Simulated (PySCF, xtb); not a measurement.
Ga(H)2(Me)(NH3) (CH₈GaN), SMILES N.[CH3][GaH2] (of its parts, which are bonded in the computed structure), neutral, multiplicity 1.

Harmonic wavenumbers (cm⁻¹) from xtb with GFN2-xTB at its own minimum, in rising order: 93, 106, 118, 276, 278, 355, 377, 527, 530, 570, 648, 667, 753, 1216, 1313, 1457, 1470, 1487, 1488, 1656, 1722, 2912, 2914, 2940, 3350, 3366, 3368.

Task: What does PBE-D3(BJ)/def2-SVP (PySCF) give at its own minimum? (Estimate from the structure and the level; the computed values follow.)

Result: 92, 100, 127, 316, 345, 411, 475, 537, 647, 660, 719, 728, 738, 1133, 1167, 1385, 1391, 1575, 1576, 1834, 1843, 2961, 3058, 3058, 3391, 3518, 3520. Paired by order, the mean absolute difference is 80 cm⁻¹ and the zero-point energies are 51.4 and 53.3 kcal/mol.
